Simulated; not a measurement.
Xe4+, configuration [Kr] 4d8 5s2 5p2 6s2 (not the ground configuration). Method: scalar-relativistic Kohn-Sham, r2SCAN, spin-unpolarised, spherical densities, finite nucleus; meta-GGA in the generalised Kohn-Sham scheme; Fermi nuclear charge, rms radius 4.7859 fm; computed with a radial shooting solver on a logarithmic mesh with Libxc functionals.

Local quantities along the radius. ELF = 1/(1 + alpha^2) is the electron localisation function; alpha = (tau - tau_W)/tau_unif compares the Pauli kinetic energy density with that of the uniform gas; s = |grad rho|/(2 (3 pi^2)^(1/3) rho^(4/3)) is the reduced gradient; r v_xc is r times the local exchange-correlation potential (hartree bohr, multiplicative part alone); 4 pi r^2 rho is in e/bohr. tau is taken from the large components.

| r (bohr) | ELF | alpha | s | r v_xc | 4 pi r^2 rho |
|---|---|---|---|---|---|
| 0.001082 | 0.999 | 0.02358 | 0.7602 | -0.1099 | 2.406 |
| 0.001455 | 0.999 | 0.02387 | 0.6676 | -0.1282 | 3.982 |
| 0.001956 | 0.999 | 0.02491 | 0.6016 | -0.1531 | 6.499 |
| 0.00263 | 0.999 | 0.02699 | 0.5571 | -0.1860 | 10.41 |
| 0.003536 | 0.999 | 0.03062 | 0.5305 | -0.2277 | 16.26 |
| 0.004755 | 0.999 | 0.03677 | 0.5199 | -0.2793 | 24.55 |
| 0.006444 | 0.998 | 0.04784 | 0.5252 | -0.3428 | 35.77 |
| 0.008664 | 0.995 | 0.06787 | 0.5470 | -0.4140 | 48.54 |
| 0.01165 | 0.988 | 0.1082 | 0.5873 | -0.4930 | 60.86 |
| 0.01566 | 0.962 | 0.1986 | 0.6465 | -0.5792 | 69.02 |
| 0.02105 | 0.851 | 0.4190 | 0.7109 | -0.6568 | 69.78 |
| 0.02853 | 0.535 | 0.9330 | 0.7110 | -0.5884 | 64.27 |
| 0.03836 | 0.321 | 1.453 | 0.5246 | -0.6452 | 61.59 |
| 0.05158 | 0.444 | 1.120 | 0.3049 | -0.7733 | 71.13 |
| 0.06935 | 0.702 | 0.6516 | 0.3110 | -1.004 | 87.50 |
| 0.09324 | 0.729 | 0.6091 | 0.4463 | -1.085 | 89.14 |
| 0.1254 | 0.443 | 1.122 | 0.5117 | -0.9896 | 71.75 |
| 0.1699 | 0.361 | 1.330 | 0.2657 | -1.026 | 65.94 |
| 0.2284 | 0.691 | 0.6692 | 0.2623 | -1.436 | 76.97 |
| 0.3071 | 0.732 | 0.6047 | 0.5242 | -1.424 | 62.17 |
| 0.4129 | 0.261 | 1.683 | 0.6784 | -1.006 | 31.05 |
| 0.5551 | 0.426 | 1.160 | 0.2023 | -1.284 | 26.36 |
| 0.7463 | 0.752 | 0.5750 | 0.4193 | -1.451 | 26.68 |
| 1.011 | 0.470 | 1.061 | 0.7522 | -1.180 | 14.10 |
| 1.36 | 0.297 | 1.537 | 0.7678 | -1.052 | 6.427 |
| 1.828 | 0.348 | 1.368 | 1.022 | -0.8561 | 3.187 |
| 2.458 | 0.072 | 3.599 | 0.8847 | -0.7167 | 1.433 |
| 3.305 | 0.692 | 0.6670 | 0.9292 | -0.9278 | 1.051 |
| 4.443 | 0.984 | 0.1290 | 2.645 | -0.7048 | 0.3427 |
| 6.022 | 0.996 | 0.06410 | 10.03 | 0.1719 | 0.02309 |
| 8.096 | 0.984 | 0.1260 | 59.84 | 0.9588 | 0.0002660 |

On this mesh the ELF has minima near r = 0.038, 0.15, 0.48, 1.4, 2.5 bohr, which separate the shells, and maxima near 0.081 (0.75), 0.26 (0.76), 0.75 (0.75), 1.6 (0.39), 6.0 (1.00).

Self-consistent cycle (total energy in hartree, residual of the potential): 1: -7429.931475, 1e+01; 2: -7435.032782, 5e+00; 3: -7437.145529, 5e-01; 4: -7437.222891, 1e-01; 5: -7437.225978, 9e-03; 6: -7437.226586, 1e-03; 7: -7437.226612, 5e-04; 8: -7437.226611, 5e-05; 9: -7437.226611, 1e-05; 10: -7437.226611, 8e-06; 11: -7437.226611, 3e-06.

Time and hardware: the calculation behind this took 0.11 s (wall time) on one thread of Arm Neoverse V2. The host was shared, so the time is rough.
